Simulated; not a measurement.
The fermium ion Fm38+, 62 electrons, occupied as [Kr] 4d10 4f14 5s2. Calculated with a radial shooting solver on a logarithmic mesh with Libxc functionals: Dirac Kohn-Sham, LB94 model potential, spin-unpolarised, spherical densities, finite nucleus; Fermi nuclear charge, rms radius 5.89 fm (estimated from 0.836 A^(1/3) + 0.57 fm).

Radial electron density D(r) = 4 pi r^2 rho(r):

| r (bohr) | D(r) (e/bohr) |
|---|---|
| 0.000647 | 21.41 |
| 0.0007413 | 25.43 |
| 0.0008425 | 29.81 |
| 0.0009576 | 34.82 |
| 0.001088 | 40.52 |
| 0.001247 | 47.40 |
| 0.001417 | 54.68 |
| 0.001611 | 62.76 |
| 0.001831 | 71.63 |
| 0.002081 | 81.25 |
| 0.002384 | 92.17 |
| 0.002709 | 102.9 |
| 0.003079 | 114.0 |
| 0.0035 | 124.9 |
| 0.004009 | 136.0 |
| 0.004557 | 145.4 |
| 0.005179 | 153.3 |
| 0.005886 | 159.3 |
| 0.00669 | 162.9 |
| 0.007665 | 163.7 |
| 0.008711 | 161.8 |
| 0.009901 | 157.6 |
| 0.01125 | 152.0 |
| 0.01289 | 146.0 |
| 0.01465 | 141.9 |
| 0.01665 | 141.1 |
| 0.01893 | 144.7 |
| 0.02151 | 153.1 |
| 0.02465 | 166.2 |
| 0.02801 | 179.8 |
| 0.03184 | 191.1 |
| 0.03618 | 196.6 |
| 0.04146 | 193.7 |
| 0.04712 | 183.6 |
| 0.05355 | 170.6 |
| 0.06086 | 160.8 |
| 0.06917 | 159.6 |
| 0.07925 | 169.2 |
| 0.09007 | 183.2 |
| 0.1024 | 192.4 |
| 0.1164 | 188.7 |
| 0.1333 | 169.1 |
| 0.1515 | 144.5 |
| 0.1722 | 126.7 |
| 0.1957 | 123.2 |
| 0.2224 | 130.6 |
| 0.2548 | 137.5 |
| 0.2896 | 131.3 |
| 0.3292 | 110.4 |
| 0.3741 | 81.23 |
| 0.4286 | 51.26 |
| 0.4872 | 29.87 |
| 0.5537 | 15.90 |
| 0.6293 | 7.638 |
| 0.7153 | 3.173 |
| 0.8195 | 0.9943 |
| 0.9314 | 0.2527 |
| 1.059 | 0.04634 |
| 1.203 | 0.005812 |
| 1.378 | 0.0003975 |

D(r) has 4 maxima, at r = 0.00742, 0.0371, 0.106, 0.257 bohr, and minima at 0.0160, 0.0659, 0.190 bohr, inside which lie 2.12, 10.82, 30.72 electrons.

Time and hardware: the calculation behind this took 0.12 s on one thread (processor not recorded).
